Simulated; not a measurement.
Polarisabilities and homonuclear dispersion coefficients (atomic units). All-electron calculation, scalar-relativistic Kohn-Sham, LB94 model potential, spin-polarised, spherical densities, finite nucleus; open shells are filled with parallel spins first (spin-orbit coupling, left out, can overturn this in heavy ions); Fermi nuclear charge, rms radius of each element as measured or else 0.836 A^(1/3) + 0.57 fm. Program: a radial shooting solver on a logarithmic mesh with Libxc functionals. Response by self-consistent Sternheimer equations with the Hartree and adiabatic LDA kernel, the relativistic mass of each level held fixed and spin-orbit coupling left out. For heavy and open-shell atoms this level of theory can miss by tens of per cent. "Uncoupled" leaves out the induced potential. Quadrupole and octupole values are given only where no p, d or f shell is open.

| species | configuration | alpha1 (bohr^3) | alpha1, uncoupled | alpha2 (bohr^5) | alpha3 (bohr^7) | C6 | C8 | recommended alpha1 |
|---|---|---|---|---|---|---|---|---|
| N | [He] 2s2 2p3 | 7.369 | 9.350 | - | - | 24.33 | - | 7.4 +/- 0.2 |
| Md3+ | [Rn] 5f12 | 6.380 | 13.96 | - | - | 44.49 | - | - |
| Ga+ | [Ar] 3d10 4s2 | 14.39 | 25.24 | 56.84 | 418.3 | 67.11 | 1579 | - |
| Cl | [Ne] 3s2 3p5 | 14.94 | 22.74 | - | - | 94.37 | - | 14.6 +/- 0.1 |
| Mn+ | [Ar] 3d5 4s1 | 22.47 | 31.45 | - | - | 106.8 | - | - |
| Cr+ | [Ar] 3d5 | 10.28 | 12.74 | - | - | 37.98 | - | - |
| K | [Ar] 4s1 | 181.0 | 210.7 | 3790 | 92360 | 1955 | 221700 | 289.7 +/- 0.3 |

Recommended values: Schwerdtfeger and Nagle, table of static dipole polarisabilities (2023 update), measured or computed.

Timing: 7 timed runs behind this took 0.2 to 1.8 s of wall time each (median 0.5 s), on one thread (processor not recorded).
